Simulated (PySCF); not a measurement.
F3Sn (SMILES [F][Sn+]([F])[F]), charge +1, singlet, at a GFN2-xTB geometry (such geometries of metal compounds can be far from the true shape) (core potentials on Sn); TPSS/def2-SVP run with PySCF.

A correct input:

The PySCF input:
```python
from pyscf import gto, scf, dft

mol = gto.Mole()
mol.atom = '''
    Sn    0.000000   -0.000000    0.000000
    F    -1.725569   -1.090080    0.066814
    F    -0.010204    1.880154   -0.797021
    F     1.735773   -0.790074    0.730207
'''
mol.basis = 'def2-svp'
mol.ecp = {'Sn': 'def2-svp'}
mol.charge = 1
mol.spin = 0
mol.verbose = 4
mol.build()

mf = dft.RKS(mol)
mf.xc = 'tpss'
mf.kernel()
```

It converges to -513.17581 Eh.

Edit:
```diff
 mf.xc = 'tpss'
-mf.kernel()
+mf.kernel
+print('E =', mf.e_tot)
```

Problem. What happens when this is run?

Solution. mf.kernel was named but not called. No SCF is run; the script ends without an error and prints an energy of 0.

Edit:
```diff
 mf.xc = 'tpss'
+mf.max_cycles = 200
+mf.conv_tol = 1e-2
 mf.kernel()
```

Problem. What does the program do after this edit?

Solution. mf.max_cycles is no attribute (max_cycle is), and conv_tol is loose. The run ends without an error, but with the wrong result: -513.17554 Eh against -513.17581 Eh for the correct input (0.166 kcal/mol).

Edit:
```diff
 mol.spin = 0
+mol.max_memory = 4
 mol.build()
```

Problem. What does the program do after this edit?

Solution. max_memory was typed in GB, but PySCF reads MB. The program accepts it and gives the same energy as the correct input, -513.17581 Eh, so here the slip does no harm.
